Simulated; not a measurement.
Ir LXII, configuration [Ne] 3s2 3p4. Calculated with a radial shooting solver on a logarithmic mesh with Libxc functionals: Dirac Kohn-Sham, HCTH/407, spin-unpolarised, spherical densities, finite nucleus; open shells are shared between the two j in proportion to 2j + 1; Fermi nuclear charge, rms radius 5.4032 fm.

Normalised radial functions P(r) = r R(r) (large component), r in bohr:

r	2s1/2	2p3/2	3p3/2
0.001717	1.0671	0.0344	0.0197
0.001921	1.1496	0.0423	0.0243
0.002131	1.2294	0.0513	0.0294
0.002384	1.3183	0.0629	0.0361
0.002645	1.4029	0.0761	0.0436
0.002958	1.4953	0.0932	0.0534
0.003283	1.5813	0.1124	0.0644
0.003672	1.6726	0.1373	0.0786
0.004074	1.7544	0.1651	0.0945
0.004557	1.8370	0.2010	0.1150
0.005056	1.9063	0.2408	0.1376
0.005656	1.9698	0.2919	0.1667
0.006275	2.0149	0.3481	0.1986
0.006963	2.0432	0.4141	0.2360
0.007788	2.0501	0.4977	0.2831
0.008642	2.0302	0.5883	0.3342
0.009666	1.9748	0.7018	0.3977
0.01073	1.8868	0.8234	0.4655
0.012	1.7471	0.9733	0.5484
0.01331	1.5710	1.1311	0.6349
0.01489	1.3271	1.3219	0.7383
0.01652	1.0474	1.5185	0.8433
0.01848	0.6880	1.7501	0.9644
0.0205	0.3015	1.9817	1.0822
0.02293	-0.1667	2.2450	1.2111
0.02545	-0.6417	2.4975	1.3279
0.02846	-1.1834	2.7702	1.4437
0.03158	-1.6982	3.0153	1.5339
0.03533	-2.2431	3.2585	1.6018
0.0392	-2.7167	3.4528	1.6268
0.04384	-3.1639	3.6135	1.5998
0.04865	-3.4952	3.7045	1.5127
0.05441	-3.7363	3.7267	1.3408
0.06038	-3.8351	3.6682	1.1009
0.067	-3.8042	3.5290	0.7812
0.07494	-3.6267	3.2905	0.3522
0.08315	-3.3407	2.9947	-0.1123
0.093	-2.9289	2.6131	-0.6591
0.1032	-2.4834	2.2213	-1.1784
0.1154	-1.9781	1.7867	-1.7070
0.1281	-1.5228	1.3966	-2.1265
0.1433	-1.0827	1.0161	-2.4565
0.159	-0.7423	0.7160	-2.6180
0.1778	-0.4600	0.4600	-2.6186
0.1973	-0.2740	0.2850	-2.4627
0.2207	-0.1435	0.1569	-2.1553
0.2448	-0.0719	0.0829	-1.7841
0.2739	-0.0306	0.0377	-1.3513
0.3039	-0.0124	0.0163	-0.9700
0.3399	-0.0041	0.0059	-0.6232
0.3771	-0.0013	0.0020	-0.3788
0.4218	-0.0003	0.0005	-0.1996
0.4681	-0.0001	0.0001	-0.0990
0.5236	0.0000	0.0000	-0.0409
0.5809	0.0000	0.0000	-0.0158

2s1/2: eigenvalue -17996.1 eV, 1 radial node at r = 0.0221 bohr, <r> = 0.0722 bohr, 90 % of the charge inside 0.113 bohr. 2p3/2: eigenvalue -15838.4 eV, 0 radial nodes, <r> = 0.0675 bohr, 90 % of the charge inside 0.109 bohr. 3p3/2: eigenvalue -6532.3 eV, 1 radial node at r = 0.0812 bohr, <r> = 0.177 bohr, 90 % of the charge inside 0.263 bohr.

Timing: the run behind this took 0.05 s on one thread of Arm Neoverse V2. The host was shared with other jobs, which can slow a run.
